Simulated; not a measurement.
The gradient vanishes at this geometry of [SeOCl]+.

```xyz
3

Se     0.0000     0.0000     0.2230
O      0.0000     0.0000     1.8459
Cl     0.0000     0.0000    -2.0688
```
Charge +1, spin multiplicity 1.

Minimum or saddle, according to PBE/def2-TZVP, restricted as run?

Saddle of order 2, 312i, 312i cm⁻¹. Harmonic wavenumbers (cm⁻¹): 312i, 312i, 325, 930. The lowest imaginary mode moves mainly O2. Stepping along it and relaxing lowers the energy by 44.4 kcal/mol: the bonds are kept, in a shape that is bent, 110° (that point against this one: Cl–Se 2.11 against 2.29 Å; sorted bond angles differing by up to 70°), and the point group is then Cs (minimum).
